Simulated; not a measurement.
The numbers below are computed, except where a source is named.
Species: Hs4+. Configuration: [Rn] 5f14 6d4 (the NIST ground configuration). Level of theory: Dirac Kohn-Sham, BLYP, spin-unpolarised, spherical densities, finite nucleus; open shells fill j = l - 1/2 first; Fermi nuclear charge, rms radius 5.97 fm (estimated from 0.836 A^(1/3) + 0.57 fm) (a radial shooting solver on a logarithmic mesh with Libxc functionals).

Normalised radial functions P(r) = r R(r) (large component), r in bohr:

r	5f5/2	6p3/2	6d5/2
0.0008446	0.0000	0.0019	0.0000
0.001322	0.0000	0.0042	0.0000
0.002069	0.0000	0.0091	0.0001
0.003265	0.0000	0.0197	0.0003
0.00511	0.0001	0.0405	0.0011
0.007997	0.0003	0.0779	0.0037
0.01252	0.0012	0.1353	0.0116
0.01975	0.0053	0.1966	0.0337
0.03091	0.0219	0.1937	0.0831
0.04838	0.0800	0.0297	0.1609
0.07573	0.2397	-0.2367	0.1991
0.1195	0.5321	-0.1743	0.0406
0.187	0.6914	0.3157	-0.2438
0.2927	0.1825	0.1381	-0.1176
0.4581	-0.8502	-0.5520	0.3680
0.7228	-1.2263	0.1434	0.1296
1.131	-0.7170	1.0217	-0.6326
1.771	-0.2064	0.6742	-0.8212
2.771	-0.0250	0.1392	-0.4101
4.373	-0.0007	0.0062	-0.0685

5f5/2: eigenvalue -86.380 eV, 1 radial node at r = 0.318 bohr, <r> = 0.791 bohr, 90 % of the charge inside 1.21 bohr. 6p3/2: eigenvalue -81.715 eV, 4 radial nodes at r = 0.0509, 0.142, 0.316, 0.686 bohr, <r> = 1.34 bohr, 90 % of the charge inside 1.92 bohr. 6d5/2 (empty): eigenvalue -42.467 eV, 3 radial nodes at r = 0.127, 0.326, 0.781 bohr, <r> = 1.82 bohr, 90 % of the charge inside 2.67 bohr.

Run time: the run behind this took 0.22 s of wall time on one thread (processor not recorded).
